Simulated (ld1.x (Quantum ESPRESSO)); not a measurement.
Scattering properties, TM semilocal potential for lanthanum

ld1.x (Quantum ESPRESSO) 7.5 input, shortened:

```
&input
   title='La', zed=57., rel=1, dft='PBESOL', iswitch=3,
   config='[Xe] 4f0 5d1 6s1.75 6p0'
 /
 &inputp
   pseudotype=1, tm=.true., lloc=3,
   nlcc=.true., new_core_ps=.true., rcore=0.80
 /
4
6S  1  0   1.75   0.00  3.45  3.45  0.0
5P  2  1   6.00   0.00  2.05  2.05  0.0
5D  3  2   1.00   0.00  3.90  3.90  0.0
4F  4  3   0.00   0.00  1.50  1.50  0.0
 &test
   configts(1)='4f0 5p6 5d1 6s1.75 6p0'
 /
```

The phase is arctan(r·u′/u) with u = r·R(r), unwrapped; energies in Ry, scanned from -4 to 5 Ry. A pole is an energy at which the radial function vanishes at the test radius. The pseudo phase is shifted by a multiple of π to meet the all-electron one at the reference energy, and phase errors are pseudo minus all-electron; the curves can meet again beyond the range given. Levels narrower than the energy grid can be missing from the lists of poles. n/a: not evaluated, since a narrow level or a reset projector energy made the automatic matching unsafe.

| channel | radius (bohr) | reference energy (Ry) | poles, all-electron | poles, pseudo | unbroken range about the reference energy with phases within 0.05 rad | phase error 1 Ry above the reference energy (rad) |
| --- | --- | --- | --- | --- | --- | --- |
| s | 4.27 | -0.35 | 0.40, 3.87 | 0.35, 2.32 | n/a | n/a |
| p | 4.27 | -1.75 | -1.73, 1.03, 4.70 | -1.73, 1.00, 4.40 | below 2.1 | -0.001 |
| d | 4.27 | -0.32 | -0.14, 2.26 | -0.14, 2.29 | below 0.7 | +0.047 |
| f | 4.27 | -0.42 | -0.41, 1.46, 4.16 | -0.41, 1.49, 4.37 | below 2.2 | +0.033 |

Phases in the s channel:

```tsv
E (Ry)	all-electron	pseudo
-4.00	1.443	-1.698
-3.52	1.433	-1.708
-3.04	1.411	-1.721
-2.56	-1.736	-1.739
-2.08	-1.763	-1.765
-1.60	-1.806	-1.809
-1.12	-1.899	-1.902
-0.64	-2.286	-2.291
-0.16	-4.334	-4.337
0.32	-4.688	-4.702
0.80	-4.812	-4.859
1.28	-4.951	-5.401
1.76	-5.474	-7.639
2.24	-7.387	-7.835
2.72	-7.695	-7.941
3.20	-7.787	-8.168
3.68	-7.838	-10.488
4.16	-7.877	-10.873
4.64	-7.916	-10.957
```

The calculation behind this needed 2.1 s of wall time on one thread (processor not recorded).
